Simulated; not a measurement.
Es V, configuration [Rn] 5f9 (the NIST ground configuration). Method: Dirac Kohn-Sham, PBE, spin-unpolarised, spherical densities, point nucleus; open shells fill j = l - 1/2 first; computed with a radial shooting solver on a logarithmic mesh with Libxc functionals.

Radial electron density D(r) = 4 pi r^2 rho(r):

```
   r/bohr * D(r) (the largest magnitude, 194, reaches the edge; | marks zero)
0.0009337 |        *
 0.001087 |          *
 0.001255 |            *
 0.001461 |              *
 0.001701 |                 *
 0.001981 |                    *
 0.002306 |                        *
 0.002684 |                           *
 0.003125 |                               *
 0.003638 |                                  *
 0.004235 |                                      *
  0.00493 |                                         *
 0.005694 |                                           *
 0.006629 |                                            *
 0.007717 |                                             *
 0.008984 |                                            *
  0.01046 |                                           *
  0.01218 |                                         *
  0.01417 |                                       *
   0.0165 |                                      *
  0.01921 |                                        *
  0.02236 |                                           *
  0.02603 |                                               *
  0.03007 |                                                   *
    0.035 |                                                      *
  0.04075 |                                                      *
  0.04744 |                                                   *
  0.05523 |                                               *
  0.06429 |                                            *
  0.07485 |                                             *
  0.08713 |                                                  *
   0.1014 |                                                     *
   0.1181 |                                                    *
   0.1364 |                                              *
   0.1588 |                                      *
   0.1848 |                                  *
   0.2152 |                                    *
   0.2505 |                                        *
   0.2916 |                                      *
   0.3395 |                             *
   0.3952 |                    *
   0.4601 |               *
   0.5356 |             *
   0.6236 |             *
   0.7201 |           *
   0.8383 |         *
    0.976 |      *
    1.136 |     *
    1.323 |   *
     1.54 |  *
    1.793 | *
    2.087 |*
    2.429 *
    2.828 *
    3.266 *
    3.803 *
    4.427 *
    5.153 *
```

D(r) has 4 maxima, at r = 0.00759, 0.0376, 0.106, 0.259 bohr, and minima at 0.0162, 0.0664, 0.186 bohr, inside which lie 2.12, 10.80, 30.25 electrons.

Time and hardware: the calculation behind this took 0.25 s of wall time on one thread (processor not recorded).
